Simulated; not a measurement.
# What each rung costs, and what it gives

The pair of F⁻ (SMILES [F-], atom 1) and C₃H₃N (SMILES C=CC#N, atoms 2–8), both closed shells, in one local arrangement (a lower one may exist), relaxed at PBE0-D4/def2-TZVPD:

```json
{"atom": "F1", "x (Å)": "-0.2953", "y (Å)": "0.8463", "z (Å)": "-2.9378"}
{"atom": "C2", "x (Å)": "0.4698", "y (Å)": "0.1173", "z (Å)": "-0.5212"}
{"atom": "C3", "x (Å)": "-0.4304", "y (Å)": "-0.0984", "z (Å)": "0.4456"}
{"atom": "C4", "x (Å)": "-0.0935", "y (Å)": "-0.4930", "z (Å)": "1.7707"}
{"atom": "N5", "x (Å)": "0.1644", "y (Å)": "-0.8138", "z (Å)": "2.8516"}
{"atom": "H6", "x (Å)": "1.5208", "y (Å)": "-0.0214", "z (Å)": "-0.2638"}
{"atom": "H7", "x (Å)": "0.1569", "y (Å)": "0.4393", "z (Å)": "-1.5938"}
{"atom": "H8", "x (Å)": "-1.4928", "y (Å)": "0.0239", "z (Å)": "0.2487"}
```

Interaction energies are counterpoise-corrected; the time is that of the whole pair.

Program: an electronic-structure code. Basis: as named in each row. Cores are frozen in the correlated methods. B3LYP uses VWN-RPA correlation. Extrapolation: Hartree–Fock as exp(−7.88 √X), correlation as X^−2.97.

Times are rough, for one single point on 4 threads of a shared host (Arm Neoverse V2).

The estimate by CCSD(T) at an estimated basis limit (MP2 extrapolated from triple and quadruple zeta, plus CCSD(T) − MP2 in triple zeta) is -114.1 kJ/mol.

```
   method        basis  time (s)  interaction energy (kJ/mol)  method less estimate
       HF       STO-3G   under 1                       -159.0                 -44.9
   PBE-D4       STO-3G   under 1                       -270.3                -156.3
    SPW92     def2-SVP   under 1                       -180.5                 -66.4
 B3LYP-D4        6-31G   under 1                       -149.5                 -35.4
  PBE0-D4     def2-SVP   under 1                       -151.5                 -37.4
   PBE-D4     def2-SVP   under 1                       -156.5                 -42.4
   PBE-D4  def2-TZVPPD         2                       -122.5                  -8.5
revPBE-D4  def2-TZVPPD         2                       -115.9                  -1.8
  BLYP-D4  def2-TZVPPD         2                       -113.6                   0.5
  PBE0-D4  def2-TZVPPD         2                       -125.6                 -11.6
  wB97M-V     def2-SVP         2                       -140.1                 -26.1
 B3LYP-D4  def2-TZVPPD         2                       -118.9                  -4.8
 HSE06-D4  def2-TZVPPD         2                       -125.8                 -11.7
  CCSD(T)     def2-SVP         2                       -114.2                  -0.2
r2SCAN-D4  def2-TZVPPD         3                       -126.2                 -12.1
   B2PLYP  def2-TZVPPD         4                       -111.9                   2.2
  wB97X-V  def2-TZVPPD         5                       -117.0                  -2.9
   B97M-V  def2-TZVPPD         6                       -119.1                  -5.0
  wB97M-V  def2-TZVPPD         6                       -117.9                  -3.9
      MP2  def2-QZVPPD        17                       -109.9                   4.2
  CCSD(T)  def2-TZVPPD       120                       -108.6                   5.5
```

The T1 diagnostic stays at or below 0.023. The restricted Hartree–Fock reference is unstable towards an unrestricted one at one or more of these structures.
